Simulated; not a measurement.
Consider the substitution at a C–N bond: `NC(=O)[SiH3]` + `[SiH3]S` → `O=C([SiH3])S[SiH3]` + NH₃.

Calculated with an electronic-structure code (gas phase, PBE0-D4/def2-TZVP geometries, no zero-point term in ΔE). CCSD(T)/CBS is the MP2 limit (def2-TZVPP, def2-QZVPP) plus CCSD(T) − MP2 in def2-TZVPP, frozen cores. This one scheme is used for every species. DFT in def2-TZVPP. One conformer a species, not always the lowest.

(1) Is it downhill or uphill in electronic energy at CCSD(T)/CBS, and by how much? (Best estimate.)

(2) What do these levels give: ωB97X-V, ωB97M-V, PBE, HF/def2-TZVPP, CCSD/def2-TZVPP, CCSD/CBS(def2)? (Estimate.)

Largest T1 diagnostic among the species: 0.017.

Answers

(1) The calculation gave: Uphill: ΔE = +19.3 kJ/mol.

(2) Computed: ωB97X-V 33.1, ωB97M-V 28.9, PBE 27.0, HF/def2-TZVPP 51.2, CCSD/def2-TZVPP 28.0, CCSD/CBS(def2) 26.1 kJ/mol.

From PBE to PBE0 (25 % exact exchange), in def2-TZVPP and without D4, ΔE moves by +6.8 kJ/mol. The D4 term adds −9.4 kJ/mol with B3LYP and −5.2 kJ/mol with PBE0; it sums over pairs of atoms, weighted by their polarisabilities, and B3LYP, whose exchange is more repulsive, gets the larger term. In def2-TZVPP, CCSD(T) changes the Hartree–Fock value by −30.0 kJ/mol (the triples alone add −6.8 kJ/mol) and MP2 changes it by −33.5 kJ/mol.

B3LYP here is the variant with VWN-RPA as its local correlation; programs differ in this.

Wall times of runs on species here (4 to 11 atoms): PBE0-D4/def2-TZVPP single point (4 runs), 0.46 to 4.2 s each; wB97M-V/def2-TZVPP single point (4 runs), 1.9 to 15 s each; PBE0-D4/def2-TZVP relaxation (4 runs), 2.4 to 39 s each; CCSD(T)/def2-TZVPP single point (4 runs), 1.6 s to 2.8 min each. They ran on 2 to 4 threads of AMD EPYC 7R13 or Arm Neoverse V1 (where recorded). Some hosts were shared, so the times are rough. The program was a development build.
